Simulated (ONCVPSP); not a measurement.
**Ac: ONCV pseudisation with PBE, scalar-relativistic reference atom.**

ONCVPSP 4.0.1 was run on this input:

```
# ATOM AND REFERENCE CONFIGURATION
# atsym  z   nc   nv     iexc    psfile
  Ac 89.00   12    6        4      upf
#
#   n    l    f
    1    0    2.00
    2    0    2.00
    2    1    6.00
    3    0    2.00
    3    1    6.00
    3    2   10.00
    4    0    2.00
    4    1    6.00
    4    2   10.00
    4    3   14.00
    5    0    2.00
    5    1    6.00
    5    2   10.00
    6    0    2.00
    6    1    6.00
    6    2    1.00
    7    0    1.75
    7    1    0.25
#
# PSEUDOPOTENTIAL AND OPTIMIZATION
# lmax
    3
#
#   l,   rc,      ep,       ncon, nbas, qcut
    0    2.75    0.00    4    8    4.00
    1    3.60    0.00    5    9    3.40
    2    1.55    0.00    4    9    9.70
    3    3.35    0.21    4    9    3.80
#
# LOCAL POTENTIAL
# lloc, lpopt,  rc(5),   dvloc0
    4    5    1.25    0.00
#
# VANDERBILT-KLEINMAN-BYLANDER PROJECTORs
# l, nproj, debl
    0    2    3.80
    1    2    2.00
    2    2    4.00
    3    1    1.90
#
# MODEL CORE CHARGE
# icmod, fcfact, rcfact
    3    2.50    1.70
#
# LOG DERIVATIVE ANALYSIS
# epsh1, epsh2, depsh
   -4.00    5.00    0.02
#
# OUTPUT GRID
# rlmax, drl
    6.00    0.01
#
# TEST CONFIGURATIONS
# ncnf
    4
# nvcnf
#   n    l    f
    6
    5    2   10.00
    6    0    2.00
    6    1    6.00
    6    2    1.00
    7    0    2.00
    7    1    0.00
#
    6
    5    2   10.00
    6    0    2.00
    6    1    6.00
    6    2    1.00
    7    0    1.00
    7    1    0.00
#
    6
    5    2   10.00
    6    0    2.00
    6    1    6.00
    6    2    1.00
    7    0    0.00
    7    1    0.00
#
    6
    5    2   10.00
    6    0    2.00
    6    1    6.00
    6    2    1.00
    7    0    0.00
    7    1    1.00
#
```

Command:

```bash
oncvpsp.x < Ac.dat > Ac.out
```

Resulting log (shortened: citation, most of the input echo, consistency checks and plot data are left out):

```
ONCVPSP  (Optimized Norm-Conservinng Vanderbilt PSeudopotential)
scalar-relativistic version 4.0.1

#   n    l    f        energy (Ha)
    1    0    2.00    -3.9367723E+03
    2    0    2.00    -7.2675931E+02
    2    1    6.00    -6.0997558E+02
    3    0    2.00    -1.8123964E+02
    3    1    6.00    -1.4855107E+02
    3    2   10.00    -1.1882365E+02
    4    0    2.00    -4.5043940E+01
    4    1    6.00    -3.4357835E+01
    4    2   10.00    -2.3136991E+01
    4    3   14.00    -1.1065396E+01
    5    0    2.00    -9.6697797E+00
    5    1    6.00    -6.4486340E+00
    5    2   10.00    -2.9572326E+00
    6    0    2.00    -1.5040797E+00
    6    1    6.00    -7.5167514E-01
    6    2    1.00    -9.1887508E-02
    7    0    1.75    -1.5233713E-01
    7    1    0.25    -4.9445333E-02

Reference configufation results
  iterations    23
  all-electron total energy (Ha)   -2.57038511D+04

Begin loop to  construct optimized pseudo wave functions
and semi-local pseudopoentials for all angular momenta

Calculating optimized projector #   1

 for l=   0

    Fraction of norm inside rc  0.974997
    Optimizing pswf for qcut=   4.00 a_B^-1,  ecut=   8.00 Ha
    Residual kinetic energy error=  1.76D-05 Ha

    Energy error per electron        Cutoff
         Ha          eV             Ha
         0.01000     0.27211        2.41
         0.00100     0.02721        5.53
         0.00010     0.00272        6.99
         0.00001     0.00027       11.39

Calculating optimized projector #   2

 for l=   0

    Fraction of norm inside rc  0.112097
    Optimizing pswf for qcut=   4.00 a_B^-1,  ecut=   8.00 Ha
    Residual kinetic energy error=  4.16D-05 Ha

    Energy error per electron        Cutoff
         Ha          eV             Ha
         0.01000     0.27211        1.85
         0.00100     0.02721        5.60
         0.00010     0.00272        7.36
         0.00001     0.00027       15.89

Calculating optimized projector #   1

 for l=   1

    Fraction of norm inside rc  0.979403
    Optimizing pswf for qcut=   3.40 a_B^-1,  ecut=   5.79 Ha
    Residual kinetic energy error=  3.47D-06 Ha

    Energy error per electron        Cutoff
         Ha          eV             Ha
         0.01000     0.27211        3.08
         0.00100     0.02721        4.01
         0.00010     0.00272        4.84
         0.00001     0.00027        5.56

Calculating optimized projector #   2

 for l=   1

    Fraction of norm inside rc  0.083115
    Optimizing pswf for qcut=   3.40 a_B^-1,  ecut=   5.79 Ha
    Residual kinetic energy error=  1.98D-06 Ha

    Energy error per electron        Cutoff
         Ha          eV             Ha
         0.01000     0.27211        2.07
         0.00100     0.02721        3.21
         0.00010     0.00272        4.08
         0.00001     0.00027        5.17

Calculating optimized projector #   1

 for l=   2

    Fraction of norm inside rc  0.946185
    Optimizing pswf for qcut=   9.71 a_B^-1,  ecut=  47.15 Ha
    Residual kinetic energy error=  2.09D-06 Ha

    Energy error per electron        Cutoff
         Ha          eV             Ha
         0.01000     0.27211       29.64
         0.00100     0.02721       35.82
         0.00010     0.00272       40.49
         0.00001     0.00027       44.31

Calculating optimized projector #   2

 for l=   2

    Fraction of norm inside rc  0.040701
    Optimizing pswf for qcut=   9.71 a_B^-1,  ecut=  47.15 Ha
    Residual kinetic energy error=  5.13D-07 Ha

    Energy error per electron        Cutoff
         Ha          eV             Ha
         0.01000     0.27211       23.12
         0.00100     0.02721       30.85
         0.00010     0.00272       37.17
         0.00001     0.00027       41.85

WARNING wellstate: localized bound state found for n= 5 l= 3
WARNING this state with energy -0.01028609
WARNING will be used for the first projector

Calculating optimized projector #   1

 for l=   3

    Fraction of norm inside rc  0.856238
    Optimizing pswf for qcut=   3.80 a_B^-1,  ecut=   7.24 Ha
    Residual kinetic energy error=  3.43D-03 Ha

    Energy error per electron        Cutoff
         Ha          eV             Ha
         0.01000     0.27211        6.75
         0.00100     0.02721       15.56
         0.00010     0.00272       31.65

Construct Vanderbilt / Kleinmman-Bylander projectors

B matrix Hermiticity error, ll=   0
   1   2    1.1243E-04

  Orthonormal projector coefficients  1.1295E+01  9.5053E-01

B matrix Hermiticity error, ll=   1
   1   2    3.0413E-05

  Orthonormal projector coefficients  7.2224E+00  4.0701E-01

B matrix Hermiticity error, ll=   2
   1   2    4.2254E-04

  Orthonormal projector coefficients  3.1155E+00 -1.9976E-01

Model core correction analysis
  based on d2Exc/dn_idn_j

d2excae - all-electron derivatives

   -2.498898D-02   -9.090295D-03   -4.432196D-03   -9.024665D-04
   -8.650872D-04   -3.171097D-04
   -9.090099D-03   -2.398741D-02   -1.917596D-02   -4.928705D-03
   -1.600151D-03   -8.819928D-04
   -4.432099D-03   -1.917587D-02   -2.100631D-02   -9.848263D-03
   -3.285719D-03   -9.179623D-04
   -9.024544D-04   -4.928479D-03   -9.848086D-03   -1.672523D-02
   -1.617049D-02   -9.369306D-03
   -8.650917D-04   -1.599806D-03   -3.284750D-03   -1.616759D-02
   -2.226969D-02   -1.641438D-02
   -3.171110D-04   -8.819744D-04   -9.174222D-04   -9.358944D-03
   -1.640703D-02   -2.503666D-02

d2excps - pseudofunction derivatives with no core correction

   -3.684642D-02   -1.723610D-02   -8.248042D-03   -1.534565D-03
   -1.590597D-03   -6.058184D-04
   -1.723634D-02   -2.046270D-02   -1.761687D-02   -5.081802D-03
   -1.413129D-03   -7.557638D-04
   -8.248066D-03   -1.761670D-02   -1.986058D-02   -9.647070D-03
   -3.266037D-03   -8.613050D-04
   -1.534589D-03   -5.081557D-03   -9.646826D-03   -1.690005D-02
   -1.623424D-02   -9.358867D-03
   -1.590633D-03   -1.412681D-03   -3.265055D-03   -1.623138D-02
   -2.228069D-02   -1.641273D-02
   -6.058302D-04   -7.557293D-04   -8.607597D-04   -9.348510D-03
   -1.640539D-02   -2.503249D-02

rms 2nd derivative error    2.996893E-03

rmatch, rhocmatch    0.8260   22.9408

Teter function model core charge with specified parameters

d2excps - pseudofunction derivatives with core correction

   -2.417193D-02   -1.213614D-02   -6.397112D-03   -1.073045D-03
   -1.044981D-03   -4.502471D-04
   -1.213611D-02   -1.722170D-02   -1.603744D-02   -4.927781D-03
   -1.128225D-03   -6.355039D-04
   -6.397058D-03   -1.603727D-02   -1.889909D-02   -9.620721D-03
   -3.151578D-03   -7.908425D-04
   -1.073034D-03   -4.927530D-03   -9.620429D-03   -1.686760D-02
   -1.621606D-02   -9.356231D-03
   -1.044983D-03   -1.127850D-03   -3.150598D-03   -1.621321D-02
   -2.225030D-02   -1.640326D-02
   -4.502499D-04   -6.354595D-04   -7.902904D-04   -9.345874D-03
   -1.639592D-02   -2.502724D-02

rms 2nd derivative error    1.648095E-03

Pseudoatom total energy -161.558172

Diagnostic tests using Vanderbilt-Kleinman-Bylander pseudopotentials
  1 or more projectors used as specified by nproj input data

   l    rcore       rmatch      e in        delta e   norm test  slope test

   0   2.7653860   2.8493491  -1.5040797   0.0000007   1.0001322   1.0001238
   0   2.7653860   2.8493491  -0.1523371   0.0000007   1.0000188   1.0000152

   1   3.6196359   3.7295359  -0.7516751   0.0000004   1.0001001   1.0000969
   1   3.6196359   3.7295359  -0.0494453   0.0000003   1.0000098   1.0000078

   2   1.5572187   1.6044992  -2.9572326  -0.0000021   1.0002760   1.0002900
   2   1.5572187   1.6044992  -0.0918875   0.0000141   1.0001116   1.0001051

   3   3.3689077   3.4711951  -0.0102861  -0.0000012   1.0000306   1.0000229

 Testing for bound ghosts
   n   l    E NL Schr. Eq   E Basis Diag.   E Cutoff

       0                       -5.422923     34.70  WARNING - GHOST(-)
   1   0       -1.504079       -1.504077     34.70
   2   0       -0.152336       -0.144709     34.70

       1                       -1.428197     30.39  WARNING - GHOST(-)
   2   1       -0.751675       -0.751669     30.39
   3   1       -0.049445       -0.041248     30.39

   3   2       -2.957235       -2.957234    183.79
   4   2       -0.091873        0.004806    183.79

   4   3       -0.010287       -0.009763     34.28

 Testing for highly-localized positive-energy ghosts
       l    <radius>/rc     E Basis Diag.   E Cutoff

       3        0.354055        0.437323     34.28  WARNING - GHOST(+)

Test configuration 0

   n   l     f        eae           eps        diff
   1   0  2.0000-3936.77231580
   2   0  2.0000 -726.75930912
   2   1  6.0000 -609.97558482
   3   0  2.0000 -181.23964073
   3   1  6.0000 -148.55107287
   3   2 10.0000 -118.82365258
   4   0  2.0000  -45.04394036
   4   1  6.0000  -34.35783465
   4   2 10.0000  -23.13699107
   4   3 14.0000  -11.06539589
   5   0  2.0000   -9.66977969
   5   1  6.0000   -6.44863397
   5   2 10.0000   -2.95723258   -2.95723468   -2.10D-06
   6   0  2.0000   -1.50407970   -1.50407902    6.83D-07
   6   1  6.0000   -0.75167514   -0.75167479    3.51D-07
   6   2  1.0000   -0.09188751   -0.09187340    1.41D-05
   7   0  1.7500   -0.15233713   -0.15233647    6.63D-07
   7   1  0.2500   -0.04944533   -0.04944505    2.85D-07

    Total energies and differences
      AE_ref= -2.57038511D+04  AE_tst= -2.57038511D+04  dif=  0.00D+00
      PS_ref= -1.61558172D+02  PS_tst= -1.61558172D+02  dif=  1.71D-13
      PSP excitation error= -1.71D-13

Test configuration 1

   n   l     f        eae           eps        diff
   1   0  2.0000-3936.75964276
   2   0  2.0000 -726.74668647
   2   1  6.0000 -609.96296862
   3   0  2.0000 -181.22699204
   3   1  6.0000 -148.53842503
   3   2 10.0000 -118.81100840
   4   0  2.0000  -45.03128508
   4   1  6.0000  -34.34518221
   4   2 10.0000  -23.12434158
   4   3 14.0000  -11.05274549
   5   0  2.0000   -9.65715540
   5   1  6.0000   -6.43603385
   5   2 10.0000   -2.94468589   -2.94436174    3.24D-04
   6   0  2.0000   -1.49158693   -1.49148257    1.04D-04
   6   1  6.0000   -0.73944880   -0.73949719   -4.84D-05
   6   2  1.0000   -0.08277037   -0.08276651    3.86D-06
   7   0  2.0000   -0.14497874   -0.14497040    8.34D-06

    Total energies and differences
      AE_ref= -2.57038511D+04  AE_tst= -2.57038766D+04  dif= -2.55D-02
      PS_ref= -1.61558172D+02  PS_tst= -1.61583705D+02  dif= -2.55D-02
      PSP excitation error=  2.13D-06

Test configuration 2

   n   l     f        eae           eps        diff
   1   0  2.0000-3936.97444227
   2   0  2.0000 -726.96091656
   2   1  6.0000 -610.17719622
   3   0  2.0000 -181.44124361
   3   1  6.0000 -148.75267554
   3   2 10.0000 -119.02522792
   4   0  2.0000  -45.24551349
   4   1  6.0000  -34.55939204
   4   2 10.0000  -23.33852785
   4   3 14.0000  -11.26693063
   5   0  2.0000   -9.87109469
   5   1  6.0000   -6.64983989
   5   2 10.0000   -3.15813610   -3.15927719   -1.14D-03
   6   0  2.0000   -1.70407783   -1.70472929   -6.51D-04
   6   1  6.0000   -0.95085297   -0.95090156   -4.86D-05
   6   2  1.0000   -0.27369279   -0.27363026    6.25D-05
   7   0  1.0000   -0.31870128   -0.31874436   -4.31D-05

    Total energies and differences
      AE_ref= -2.57038511D+04  AE_tst= -2.57036466D+04  dif=  2.05D-01
      PS_ref= -1.61558172D+02  PS_tst= -1.61353591D+02  dif=  2.05D-01
      PSP excitation error= -7.72D-05

Test configuration 3

   n   l     f        eae           eps        diff
   1   0  2.0000-3937.22573634
   2   0  2.0000 -727.21147405
   2   1  6.0000 -610.42774363
   3   0  2.0000 -181.69177052
   3   1  6.0000 -149.00319744
   3   2 10.0000 -119.27572272
   4   0  2.0000  -45.49592035
   4   1  6.0000  -34.80975974
   4   2 10.0000  -23.58885545
   4   3 14.0000  -11.51725124
   5   0  2.0000  -10.12084807
   5   1  6.0000   -6.89931924
   5   2 10.0000   -3.40697541   -3.41032368   -3.35D-03
   6   0  2.0000   -1.95050922   -1.95230367   -1.79D-03
   6   1  6.0000   -1.19388860   -1.19394302   -5.44D-05
   6   2  1.0000   -0.49092224   -0.49077506    1.47D-04

    Total energies and differences
      AE_ref= -2.57038511D+04  AE_tst= -2.57032332D+04  dif=  6.18D-01
      PS_ref= -1.61558172D+02  PS_tst= -1.60939965D+02  dif=  6.18D-01
      PSP excitation error= -2.80D-04

Test configuration 4

   n   l     f        eae           eps        diff
   1   0  2.0000-3937.02237771
   2   0  2.0000 -727.00871367
   2   1  6.0000 -610.22495103
   3   0  2.0000 -181.48918527
   3   1  6.0000 -148.80061116
   3   2 10.0000 -119.07315355
   4   0  2.0000  -45.29348042
   4   1  6.0000  -34.60734264
   4   2 10.0000  -23.38646450
   4   3 14.0000  -11.31487191
   5   0  2.0000   -9.91887728
   5   1  6.0000   -6.69748250
   5   2 10.0000   -3.20549947   -3.20839188   -2.89D-03
   6   0  2.0000   -1.75093152   -1.75210637   -1.17D-03
   6   1  6.0000   -0.99576730   -0.99557194    1.95D-04
   6   2  1.0000   -0.30682947   -0.30674417    8.53D-05
   7   1  1.0000   -0.21301352   -0.21301996   -6.43D-06

    Total energies and differences
      AE_ref= -2.57038511D+04  AE_tst= -2.57035158D+04  dif=  3.35D-01
      PS_ref= -1.61558172D+02  PS_tst= -1.61222673D+02  dif=  3.35D-01
      PSP excitation error= -1.58D-04
```

Note: ghosts flagged at negative energy: s at -147.6 eV, p at -38.9 eV; GHOST(+) flagged for f at 11.9 eV. A true bound ghost makes a file unfit for plane-wave use.

The run took about 7.9 s on one core of a shared server CPU.
